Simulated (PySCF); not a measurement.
BF₂H₄N, neutral, multiplicity 1. Atoms are numbered in the order given.

```xyz
8

B      0.2480    -0.4255     0.0000
H      0.2041    -1.6507     0.0000
F      0.7357     0.1532     1.1526
F      0.7357     0.1532    -1.1526
N     -1.3673     0.0673     0.0000
H     -1.8576    -0.2708    -0.8302
H     -1.8576    -0.2708     0.8302
H     -1.3993     1.0908     0.0000
```
Charge 0, spin multiplicity 1.

Geometry optimised at r2SCAN-D4/def2-SVP.

Level of theory: r2SCAN/def2-TZVPD (PySCF).

Symmetry labels are those of the subgroup Cs that the program uses (full group Cs).

Q: List the valence orbital energies around the gap with their symmetry. (Estimate from the structure and the level; the computed values follow.)

A: 
| orbital | symmetry | energy (eV) |
|---|---|---|
| HOMO−7 | A' | -13.80 |
| HOMO−6 | A' | -11.77 |
| HOMO−5 | A" | -11.43 |
| HOMO−4 | A' | -10.82 |
| HOMO−3 | A" | -9.12 |
| HOMO−2 | A' | -9.01 |
| HOMO−1 | A" | -8.69 |
| HOMO | A' | -7.19 |
| LUMO | A' | -0.49 |
| LUMO+1 | A' | 1.36 |
| LUMO+2 | A" | 1.39 |
| LUMO+3 | A' | 1.52 |
